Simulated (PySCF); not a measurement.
## Substituent chemical shifts

Parent skeleton `[SH:1][GeH3:2]`; one hydrogen on atom 2 is replaced by X. Hydrogens on one atom are averaged.

[PySCF: PBE0-D3(BJ)/def2-SVP geometry; shieldings: GIAO PBE0/pcSseg-1; non-relativistic; fast rotation and ring inversion assumed for equivalent nuclei; single conformer; in vacuum]

δ = σ(ref) − σ, references computed at the same level: 33S (σref 495.66) against CS2; 73Ge (σref 1330.28) against GeMe4; 1H (σref 31.27) against TMS.

Parent (X = H): S1 -281.8, Ge2 -164.9, H(S1) -0.04, H(Ge2) 4.67 ppm. Effects are Δδ = δ(X) − δ(H), positive for deshielding.

Known members:
```
      X     S1     Ge2  H(S1)  H(Ge2)
   COO-   -3.3   -53.0  +3.45   -0.49
  OSiH3  +95.1  +171.5  +1.19   +0.98
 B(OH)2  -13.5   -25.8  +0.25   -0.19
ethynyl  +44.4   +20.4  +0.43   +0.34
 CH2NH2  -52.7   +85.7  +3.46   +0.09
```

Four more derivatives gave (Δδ, ppm):
```
compound     S1     Ge2  H(S1)  H(Ge2)
       1  +23.0   +26.3  +0.58   +0.19
       2  +66.3  +135.2  +0.12   +0.46
       3  +84.6  +145.7  +0.61   +0.84
       4  +33.6   +89.4  -0.03   +0.10
```

Question: Their substituents are CH3, CONH2, NHCH3, SSiH3. Which is which?

Answer: 1: X = CONH2 (N[C](=O)[GeH2][SH]); 2: X = NHCH3 (C[NH][GeH2][SH]); 3: X = SSiH3 ([SiH3][S][GeH2][SH]); 4: X = CH3 ([CH3][GeH2][SH]).

Run times: 10 timed runs behind this (PBE0/pcSseg-1 NMR shielding; inputs of 6 to 11 atoms) took 4 to 16 s of wall time each (median 12 s), on one thread (processor not recorded).
